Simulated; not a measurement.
AlMe2I (C2H6AlI). The state is a triplet with charge 0. Geometry PBE-D4/def2-SVP, that of the neutral singlet; atoms count from 1.

Cartesian coordinates in Å:
```
Al -0.1714 0.0173 -0.5779
C -1.2236 1.0437 0.7182
H -0.6071 1.8613 1.1514
H -1.5358 0.3996 1.5684
H -2.1309 1.4994 0.2754
C 1.4015 -1.0594 -0.1226
H 1.1035 -1.9228 0.5116
H 2.1267 -0.4650 0.4739
H 1.9260 -1.4575 -1.0134
I -0.8889 0.0834 -2.9850
```

In the def2 sets I takes a core potential; there is no spin–orbit coupling. At PBE0-D4/def2-TZVP a singlet of charge 0 lies 4.81 eV below the triplet at the same geometry.

(1) Estimate the Mulliken populations from the PBE0/def2-TZVP orbitals of the program.

(2) Where does the spin sit?

(3) And the Mayer bond orders between heavy atoms (over 0.3)?

Results:

(1) 
| atom | charge (e) | spin (α − β) |
| --- | --- | --- |
| Al1 | 0.07 | 1.01 |
| C2 | -0.53 | 0.20 |
| H3 | 0.17 | 0.01 |
| H4 | 0.17 | 0.01 |
| H5 | 0.16 | 0.00 |
| C6 | -0.53 | 0.20 |
| H7 | 0.17 | 0.01 |
| H8 | 0.17 | 0.01 |
| H9 | 0.16 | 0.00 |
| I10 | 0.01 | 0.57 |
Mulliken values depend strongly on the basis.

(2) Summed by element: Al 1.01, C 0.40, H 0.03, I 0.57, of 2 unpaired in all. Largest on single atoms: Al1 1.01, I10 0.57, C2 0.20.

(3) Al1–C2 0.88 (1.96 Å); Al1–C6 0.88 (1.96 Å); Al1–I10 0.92 (2.51 Å).
